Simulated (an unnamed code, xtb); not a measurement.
One start, two levels: [ReO(OH)4]+, start shape: pentagonal planar.

```xyz
10

Re     0.0393     0.3242    -0.0706
O     -0.0656     1.7874    -1.4137
O     -1.9926     1.1887     0.0187
H     -2.6411     0.7732    -0.5709
O     -1.0998    -0.7674     1.4769
H     -1.5828    -1.5457     1.1579
O      1.3672    -1.2150     0.7965
H      1.3419    -2.0764     0.3512
O      1.9992     0.4644    -1.0823
H      2.6344     1.0663    -0.6638
```
Charge +1, spin multiplicity 1.

With GFN2-xTB in xtb 6.7.1 the first stationary point (minimum) lies 827.4 kJ/mol below the start; it rearranges (lost Re1–O9; formed O2–O9), and the centre is square planar; point group Cs.

Q: What does PBE0-D3(BJ)/def2-TZVP with def2 ECPs, restricted as run in the unnamed code give from the same start?

A: A different structure: the first stationary point (minimum) lies 925.4 kJ/mol below the start; it rearranges (formed O2–O9), and the centre is five-coordinate with largest angles of 173° and 146°, with a short O···O contact of 1.45 Å; point group C1.
Distances (Å): Re1–O2 1.821, Re1–O3 1.814, Re1–O5 1.809, Re1–O7 1.801, Re1–O9 2.306, O2–O9 1.455, O3–H4 0.966, O5–H6 0.967, O7–H8 0.967, O9–H10 0.975; angles (°): O2–Re1–O3 95.5, O2–Re1–O5 134.0, O2–Re1–O7 97.4, O2–Re1–O9 39.1, O3–Re1–O5 96.8, O3–Re1–O7 146.5, O3–Re1–O9 85.4, O5–Re1–O7 96.2, O5–Re1–O9 173.1, O7–Re1–O9 85.4, Re1–O2–O9 88.8, Re1–O3–H4 131.7, Re1–O5–H6 130.6, Re1–O7–H8 134.0 (the first ones only). Spin–orbit coupling is left out, which matters for heavy atoms.
PBE0-D3(BJ): Another start of this set ends 266.3 kJ/mol lower at this level (square pyramidal; C1). Bonds are judged by distance (1.2 times the sum of covalent radii, 1.32 for bridging hydrogen, 1.5 where pieces are held stiffly; atoms across a flat four-ring of two O, N, S or halogen bridges, and doubly bridged s-block atoms, are not joined).
